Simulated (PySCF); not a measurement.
Ionisation energy of Po(60+) by level of theory

Po(60+) [Ar] 3d6 [3d3/2^4 3d5/2^2, M_J = 4] → Po(61+) [Ar] 3d5 [3d3/2^4 3d5/2^1, M_J = 5/2], as a difference of total energies. Computed with PySCF 2.14 in an even-tempered Gaussian basis (15 s from 19 bohr⁻², ratio 2.8; 13 p from 24 bohr⁻², ratio 2.8; 8 d from 24 bohr⁻², ratio 2.8; 3 f from 83 bohr⁻², ratio 3), with the two-component X2C-1e Hamiltonian. Correlated levels: [Ne] frozen; the 72 highest virtual spinors dropped. "Screened" scales the spin-orbit matrix elements by Boettger's factors to mimic the two-electron term; Breit and QED terms are absent.

| method | ionisation energy (eV) |
| --- | --- |
| GHF (spin-free) | 6437.1 |
| GMP2 (spin-free) | 6438.1 |
| GHF (screened spin-orbit) | 6407.2 |
| GMP2 (screened spin-orbit) | 6406.9 |

Breit and QED terms and the two-electron picture change are absent.

The spin-free rows relax to the high-spin LS determinant and lack the spin-orbit shift.

The labels give the starting determinants; with spin-orbit coupling the two ends relaxed to ⟨J²⟩ = 20.00, ⟨L²⟩ = 13.53, ⟨S²⟩ = 2.77 and ⟨J²⟩ = 8.75, ⟨L²⟩ = 6.94, ⟨S²⟩ = 2.67.

For comparison: 6405 ± 10 eV (theoretical estimate listed by NIST; NIST Atomic Spectra Database, ionization energies).
